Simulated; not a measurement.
Wavefunction ladder for C$_{3}$H$_{6}$B$_{2}$

```xyz
11

B     0.2755   -1.8217   -1.0296
C    -0.0392   -0.5294   -0.3509
C    -0.4837    0.7576   -0.4312
C    -0.5561    1.2815    0.9721
B     0.5763    0.1975    0.8509
H    -0.5803   -2.6454   -1.1741
H     1.4016   -2.0817   -1.3375
H    -0.5306    1.3634   -1.3363
H    -1.4642    0.9760    1.4847
H    -0.3139    2.3282    1.1504
H     1.7147    0.1739    1.2014
```

Total charge 0; spin multiplicity 1. The bonds changed during the relaxation, so this is another structure than the one it started from. All single points use the PBE0-D4/def2-TZVP geometry. Frozen core, restricted reference. CBS rows extrapolate triple and quadruple zeta; past MP2 they add the triple-zeta difference.

```csv
basis,HF (Eh),MP2 corr.,CCSD corr.,(T),CCSD(T) total
def2-SVP,-166.26723,-0.56351,-0.61150,-0.02399,-166.90272
def2-TZVPP,-166.44751,-0.67998,-0.71921,-0.03419,-167.20091
def2-QZVPP,-166.45498,-0.72248,–,–,–
CBS(def2),-166.45601,-0.75397,-0.79321,as TZ,-167.28341
```

Wall times of runs on this molecule (11 atoms): PBE0-D4/def2-SVP single point, 1.6 s; CCSD(T)/def2-SVP single point, 6 s; PBE0-D4/def2-TZVP relaxation, 45 s; CCSD(T)/def2-TZVPP single point, 9.8 min. They ran on 2 threads of Arm Neoverse V1. The hosts were shared with other jobs. The program was a development build.
